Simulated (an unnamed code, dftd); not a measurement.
Species: CN, charge 0, doublet. CN (SMILES [C-]#[N+], doublet).
B3LYP-D3(BJ)/def2-TZVP minimum from the unnamed code:
```
C
N 1 1.1622
```
Charge 0, spin multiplicity 2.

Wanted: enthalpy of formation at 298 K (by atomisation, with harmonic B3LYP-D3(BJ) thermal terms and the atoms' measured values of the G2/97 table; no spin-orbit terms), in kJ/mol. Open shells are spin-unrestricted; no spin-orbit coupling. Cores are frozen in correlated methods. Rows without X2C or -DK are non-relativistic. CBS(X,Y): correlation extrapolated as X^-3, Hartree-Fock from the larger set (Q,5: extrapolated as (X+1)exp(-9√X)). A bracket is a step between two methods taken in the basis named. The functionals are non-relativistic, so their misses hold any scalar relativity. Double hybrids freeze cores in their MP2 part. '+ core + X2C': CCSD(T) terms for core correlation (cc-pwCVTZ) and scalar relativity (cc-pVTZ-DK). The UHF reference of CN ([C-]#[N+], doublet) is spin-contaminated (<S^2> up to 0.37 over the pure value in the sets run).

| level | program | enthalpy of formation at 298 K (kJ/mol) | difference against the last row |
|---|---|---|---|
| HF/cc-pVDZ | unnamed code | 842.7 | 401.7 |
| HF/aug-cc-pVTZ | unnamed code | 822.1 | 381.1 |
| HF/cc-pVQZ | unnamed code | 818.5 | 377.5 |
| HF/cc-pV5Z | unnamed code | 818.1 | 377.1 |
| B3LYP/def2-TZVPD | unnamed code | 448.2 | 7.2 |
| CAM-B3LYP/def2-TZVPD | unnamed code | 461.4 | 20.4 |
| B2PLYP-D4/def2-TZVPD | unnamed code + dftd4 | 446.4 | 5.4 |
| CCSDT(Q)/aug-cc-pVTZ | unnamed code | 475.0 | 34.0 |
| CCSD(T)/CBS(cc-pVQZ,cc-pV5Z) + [CCSDT(Q) - CCSD(T)]/cc-pVTZ + core + X2C | unnamed code | 439.3 | -1.7 |
| CCSD(T)/CBS(cc-pVQZ,cc-pV5Z) + [CCSDT(Q) - CCSD(T)]/cc-pVQZ + [CCSDTQ - CCSDT(Q)]/cc-pVDZ + core + X2C | unnamed code | 441.0 | 0.0 |
